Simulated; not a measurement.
Q: The table gives one normalised radial function P(r) = r R(r) of Am64+ in [Ar] 3d10 4s2 4p1 (r in bohr). Method: non-relativistic Kohn-Sham, TPSS, spin-polarised, spherical densities, point nucleus; open shells are filled with parallel spins first (spin-orbit coupling, left out, can overturn this in heavy ions); meta-GGA in the generalised Kohn-Sham scheme; relativity is left out, which matters for an element this heavy; computed with a radial shooting solver on a logarithmic mesh with Libxc functionals.

| r | P |
|---|---|
| 0.001373 | 0.2215 |
| 0.001547 | 0.2454 |
| 0.001745 | 0.2713 |
| 0.001967 | 0.2992 |
| 0.0022 | 0.3268 |
| 0.002481 | 0.3581 |
| 0.002797 | 0.3908 |
| 0.003154 | 0.4246 |
| 0.003556 | 0.4589 |
| 0.004009 | 0.4929 |
| 0.004521 | 0.5256 |
| 0.005097 | 0.5559 |
| 0.005701 | 0.5804 |
| 0.006428 | 0.6009 |
| 0.007247 | 0.6133 |
| 0.008171 | 0.6150 |
| 0.009213 | 0.6031 |
| 0.01039 | 0.5745 |
| 0.01171 | 0.5261 |
| 0.01321 | 0.4550 |
| 0.01477 | 0.3661 |
| 0.01665 | 0.2455 |
| 0.01878 | 0.0990 |
| 0.02117 | -0.0709 |
| 0.02387 | -0.2585 |
| 0.02691 | -0.4544 |
| 0.03035 | -0.6452 |
| 0.03421 | -0.8130 |
| 0.03827 | -0.9302 |
| 0.04315 | -0.9918 |
| 0.04865 | -0.9654 |
| 0.05485 | -0.8338 |
| 0.06185 | -0.5894 |
| 0.06973 | -0.2405 |
| 0.07862 | 0.1850 |
| 0.08864 | 0.6370 |
| 0.09915 | 1.0211 |
| 0.1118 | 1.3159 |
| 0.126 | 1.4136 |
| 0.1421 | 1.2583 |
| 0.1602 | 0.8369 |
| 0.1807 | 0.1928 |
| 0.2037 | -0.5735 |
| 0.2297 | -1.3197 |
| 0.2569 | -1.8662 |
| 0.2896 | -2.1835 |
| 0.3266 | -2.1819 |
| 0.3682 | -1.9030 |
| 0.4151 | -1.4568 |
| 0.4681 | -0.9773 |
| 0.5278 | -0.5702 |
| 0.595 | -0.2859 |
| 0.6656 | -0.1293 |
| 0.7504 | -0.0463 |
| 0.8461 | -0.0136 |
| 0.954 | -0.0032 |

Which n and l does it have? It may be an empty orbital.

A: n = 4, l = 0: the number of nodes gives n - l - 1 = 3, the rise at small r (about r^(l+1)) gives l, and the extent must fit the shell. The curve is that of 4s down; the table hardly tells the two spins apart. 4s down: eigenvalue -4331.5 eV, 3 radial nodes at r = 0.0202, 0.0748, 0.186 bohr, <r> = 0.307 bohr, 90 % of the charge inside 0.431 bohr.

Run time: the calculation behind this needed 0.12 s of wall time on one thread (processor not recorded).
